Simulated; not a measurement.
The gradient vanishes at this geometry of GaHCl.

```xyz
3

Ga     0.0000     0.0000     0.1556
H      0.0000     0.0000     1.9780
Cl     0.0000     0.0000    -2.1336
```
Charge 0, spin multiplicity 2.

### Question
A frequency calculation with PBE/def2-TZVP, unrestricted follows. What does it show?

### Answer
Saddle of order 2, 644i, 644i cm⁻¹. Harmonic wavenumbers (cm⁻¹): 644i, 644i, 303, 984. The lowest imaginary mode moves mainly the H atom. Stepping along it and relaxing lowers the energy by 81.6 kJ/mol: the bonds are kept, in a shape that is bent, 115° (that point against this one: Ga–H 1.62 against 1.82 Å; Cl–Ga 2.19 against 2.29 Å; sorted bond angles differing by up to 65°), and the point group is then Cs (minimum). At the final point <S²> = 0.75.
